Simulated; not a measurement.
The gradient vanishes at this geometry of digermane (point group D3h).

```xyz
8

Ge    -1.2152     0.1205    -0.0208
Ge     1.2152    -0.1204     0.0208
H     -1.8279    -0.7338    -1.1561
H     -1.6124     1.5974    -0.2554
H     -1.8313    -0.3412     1.3214
H      1.6864    -1.0829    -1.0953
H      1.6830    -0.6884     1.3820
H      1.9022     1.2490    -0.1963
```
Charge 0, spin multiplicity 1.

Q: Minimum or saddle, according to PBE/def2-TZVP, restricted as run?

A: First-order saddle, 101i cm⁻¹. Harmonic wavenumbers (cm⁻¹): 101i, 257, 375, 375, 525, 525, 725, 809, 848, 848, 858, 858 (the lowest ones). The lowest imaginary mode moves all six H atoms equally, twisting the two GeH₃ groups against each other about the Ge–Ge bond. Stepping along it and relaxing lowers the energy by 2.56 kJ/mol: the bonds are kept (that point against this one: another conformation, H–Ge–Ge–H torsions 60° against 0/120°), and the point group is then D3d (minimum).
